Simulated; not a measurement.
Ac IV, 86 electrons, occupied as [Rn].

Method: non-relativistic Kohn-Sham, r2SCAN, spin-polarised, spherical densities, point nucleus; meta-GGA in the generalised Kohn-Sham scheme; relativity is left out, which matters for an element this heavy; computed with a radial shooting solver on a logarithmic mesh with Libxc functionals.

Energy parts (hartree):
total: -23725.5241
kinetic: 23720.6286
electron-nucleus: -56226.7770
Hartree: 9193.0800
exchange-correlation: -412.4557

Orbitals (lengths in bohr, moments of r in powers of bohr; <r^-3> diverges for s and p1/2; r(max) is where P^2 peaks):
orbital  occ.  eigenvalue (hartree)      <r^2>   r(max)  <r^-3>       <r^4>
1s          2             -3449.575  0.0003860  0.01128       -   3.753e-07
2s          2             -595.4521   0.005943  0.06109       -  0.00005908
2p          6             -575.1352   0.004370  0.04733   25350  0.00003673
3s          2             -149.0049    0.03598   0.1654       -    0.001921
3p          6             -139.1743    0.03291   0.1552    5704    0.001675
3d         10             -120.8421    0.02502   0.1213    1030    0.001081
4s          2             -37.48462     0.1637   0.3624       -     0.03810
4p          6             -32.98107     0.1652   0.3597    1444     0.03967
4d         10             -24.62585     0.1662   0.3483   237.5     0.04252
4f         14             -13.16260     0.1623   0.2994   59.19     0.04737
5s          2              -8.66538     0.7191   0.7576       -      0.7249
5p          6              -6.97366     0.7934   0.7842   321.8      0.9001
5d         10              -4.05655      1.026   0.8536   43.21       1.599
6s          2              -1.98148      3.553    1.645       -       17.81
6p          6              -1.50569      4.362    1.800   54.07       27.21

The highest occupied level is 6p at -40.972 eV. Virial ratio -V/T = 2.00021. Summed over all electrons, <r^2> = 55.55 bohr^2, which gives a Langevin (diamagnetic) susceptibility term of -44 x 10^-6 cm^3/mol. The electron density at the nucleus is 5.082e+05 e/bohr^3.

Timing: the calculation behind this needed 0.26 s (wall time) on one thread (processor not recorded).
